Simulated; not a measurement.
Start from `CCCCc1ccccc1` and change one atom or group to get `FCc1ccccc1`.

PBE0-D4/def2-TZVP geometries, multiplicity 1. Each molecule was computed in one conformer, which needn't be the lowest.

```tsv
property	`CCCCc1ccccc1`
HOMO–LUMO gap (PBE/def2-TZVPP) / eV	4.92
size of the dipole moment (ωB97M-V/def2-TZVPP) / D	0.48
LUMO energy (ωB97M-V/def2-TZVPP) / eV	1.88
LUMO energy (PBE/def2-TZVPP) / eV	-1.03
HOMO energy (PBE/def2-TZVPP) / eV	-5.94
HOMO–LUMO gap (ωB97M-V/def2-TZVPP) / eV	10.87
```

Q: What does the change do to each property? (Best estimate.)

A: Computed: 
| property | `FCc1ccccc1` | shift |
| --- | --- | --- |
| HOMO–LUMO gap (PBE/def2-TZVPP) / eV | 4.90 | -0.02 |
| size of the dipole moment (ωB97M-V/def2-TZVPP) / D | 1.56 | 1.08 |
| LUMO energy (ωB97M-V/def2-TZVPP) / eV | 1.61 | -0.27 |
| LUMO energy (PBE/def2-TZVPP) / eV | -1.29 | -0.26 |
| HOMO energy (PBE/def2-TZVPP) / eV | -6.19 | -0.25 |
| HOMO–LUMO gap (ωB97M-V/def2-TZVPP) / eV | 10.88 | 0.01 |

Dipoles are sizes alone; their direction can turn.

Positive LUMOs are unbound, so they and the gaps depend on the basis.

Wall-clock time of a run on species here: PBE0-D4/def2-TZVP vibrational analysis, 10 min. It ran on 4 threads of Arm Neoverse V1. Shared host; development build.
